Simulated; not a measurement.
Relaxed structures of C2H2SSi, singlet (PBE0-D4/def2-TZVP; forces vanish, vibrations not checked; lower isomers may exist, and structures with a doubtful reference or unclear bonds are left out; Å). Program: an electronic-structure code. Basis: def2-TZVPP. Cores are frozen in the correlated methods.

Problem. Rank them by CCSD(T) energy, lowest first, and give each one's height above the lowest. Links in brackets join atoms within 1.22 times the sum of their covalent radii (1.1 for two metals). (An estimate is asked for; the value comes from the calculation.)
A.
C₂H₂SSi ([SiH][CH][C][S])
```
6
angstrom
C -0.0604 -0.1516 0.2100
Si -0.9052 -0.5692 1.8247
C 0.8480 -0.9803 -0.2428
S 1.9025 -2.0107 -0.6999
H -0.2979 0.7453 -0.3545
H -1.7672 0.6930 1.7769
```
B.
C₂H₂SSi (C=[Si]=C=S)
```
6
angstrom
C -0.5095 0.9880 -0.1946
Si -0.7496 -0.2276 1.0726
C 0.5658 -1.2786 0.3630
S 1.6144 -2.3198 -0.0386
H 0.2034 0.9517 -1.0103
H -1.1244 1.8864 -0.1921
```
C.
C₂H₂SSi ([CH][C][Si][SH])
```
6
angstrom
C 1.2100 -0.9321 -0.6698
Si -1.2784 -0.5053 1.0319
C 0.2230 -0.6632 -0.0198
S -1.6153 1.5889 0.7569
H 2.0793 -1.1576 -1.2450
H -0.5903 1.8839 -0.0613
```

Solution. By the calculation: C (0.000 eV), A (0.749 eV), B (1.417 eV). Heights count from the lowest.

T1 diagnostic: at most 0.025. The restricted Hartree–Fock reference is unstable towards an unrestricted one at one or more of these structures.

For scale, one of the runs: CCSD(T)/def2-TZVPP, 174 basis functions, launched by `dft run in.yaml --threads 2 --pin off --events-out ev --progress --plain --max-ram 4352MiB`. Time: 35 s of wall clock on 2 CPU threads of an Arm Neoverse V1; the host was shared. Peak host memory: 1.4 GiB.
